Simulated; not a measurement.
Ligand exchange: GaH2Br + CH2ClF → GaH2Cl + CH2BrF

Gas-phase species: GaH2Br `[GaH2][Br]`, singlet; CH2ClF (chlorofluoromethane) `FCCl`, singlet; GaH2Cl `[Cl][GaH2]`, singlet; CH2BrF (bromofluoromethane) `FCBr`, singlet. The partners trade Br for Cl: Ga–Br and C–Cl bonds give way to Ga–Cl and C–Br.

Shapes, held fixed at every level: PBE0-D4/def2-TZVP. Programs: an electronic-structure code. The zero-point and thermal change to 298 K, harmonic and unscaled (PBE0-D4/def2-TZVP), is -0.7 kJ/mol.

Task: Estimate ΔH(298 K) of this reaction.

Result: The highest level, CCSD(T)/def2-TZVPP, gives ΔH(298 K) = +6.0 kJ/mol; the levels span +6.0 to +8.7. The column of differences is taken from that level and isn't an error. No measured value is set beside it here. Relativity is left out for Br, Ga. Outer-core shells of Br, Ga are correlated, in sets that cover them unevenly. Core time is wall time times threads, on shared x86 and Arm servers, and rough.

```
                level                   kind  ΔH(298 K) (kJ/mol)  less CCSD(T)/def2-TZVPP core time (sum over the molecules)
     SPW92/def2-TZVPP                    LDA                +8.4                     +2.4                              4.7 s
    PBE-D4/def2-TZVPP                    GGA                +6.4                     +0.4                              8.5 s
 r2SCAN-D4/def2-TZVPP               meta-GGA                +6.5                     +0.5                               16 s
  BHLYP-D4/def2-TZVPP          global hybrid                +8.7                     +2.7                              9.1 s
r2SCAN0-D4/def2-TZVPP          global hybrid                +8.7                     +2.7                               16 s
      CCSD/def2-TZVPP  coupled cluster or CI                +6.6                     +0.6                                  –
   CCSD(T)/def2-TZVPP  coupled cluster or CI                +6.0                      0.0                                  –
```

Run times: 28 timed runs behind this (inputs of 4 to 5 atoms) needed 0.3 to 30 s of wall time each (median 1.3 s), on 2 to 4 threads of Arm Neoverse V2 (where recorded). Among them: BHLYP-D4/def2-TZVPP single point (4 runs), 0.6 to 1.2 s each; r2SCAN-D4/def2-TZVPP single point (4 runs), 1.2 to 2 s each; r2SCAN0-D4/def2-TZVPP single point (4 runs), 1.2 to 2.2 s each; PBE0-D4/def2-TZVP vibrational analysis (4 runs), 6 to 30 s each. Each time covers all that its run computed. Some hosts were shared with other jobs. The program was a development build.
